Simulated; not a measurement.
At2+, configuration [Hg] 6p3 (the NIST ground configuration).

All-electron calculation, scalar-relativistic Kohn-Sham, PBE, spin-unpolarised, spherical densities, point nucleus. Program: a radial shooting solver on a logarithmic mesh with Libxc functionals.

Energy parts (hartree):
part                       energy
total                 -22866.8535
kinetic                26143.2193
electron-nucleus      -57259.0174
Hartree                 8659.4782
exchange-correlation    -410.5337

Orbitals (lengths in bohr, moments of r in powers of bohr; r(max) is where P^2 peaks; r(90%) holds 90 % of the orbital's charge):
orbital  occ.  eigenvalue (hartree)  r(90%)    r(max)       <r^4>
1s          2             -3526.621  0.0281  0.009291   2.946e-07
2s          2             -639.9094   0.100   0.05429  0.00004188
2p          6             -544.1391  0.0961   0.04556  0.00003570
3s          2             -156.6654   0.243    0.1532    0.001493
3p          6             -129.5055   0.252    0.1542    0.001698
3d         10             -103.1277   0.237    0.1257    0.001304
4s          2             -37.44053   0.520    0.3433     0.03179
4p          6             -28.54929   0.562    0.3636     0.04308
4d         10             -18.66617   0.603    0.3684     0.05654
4f         14              -7.85448   0.657    0.3275     0.08084
5s          2              -7.55881    1.12    0.7359      0.6879
5p          6              -4.99671    1.28    0.8196       1.184
5d         10              -2.15546    1.66    0.9643       3.282
6s          2              -1.36853    2.70     1.691       23.05
6p          3              -0.84792    3.41     2.071       58.24

The highest occupied level is 6p at -23.073 eV. The density falls to 0.001 e/bohr^3 at r = 4.04 bohr. Summed over all electrons, <r^2> = 54.46 bohr^2, which gives a Langevin (diamagnetic) susceptibility term of -43.1 x 10^-6 cm^3/mol. For comparison, the ionisation energy in NIST's Atomic Spectra Database is 26.58 eV (semi-empirical). In exact Kohn-Sham theory the highest level is minus the ionisation energy, but local and semilocal functionals leave it too shallow, through self-interaction and a potential that decays too fast; potentials with the right tail come closer.

Beside tabulated values, note that spin-unpolarised runs miss the spin-polarisation part of the exchange energy of open shells, and scalar-relativistic runs lack spin-orbit coupling.

Cost: the calculation behind this needed 0.23 s of wall time on one thread (processor not recorded).
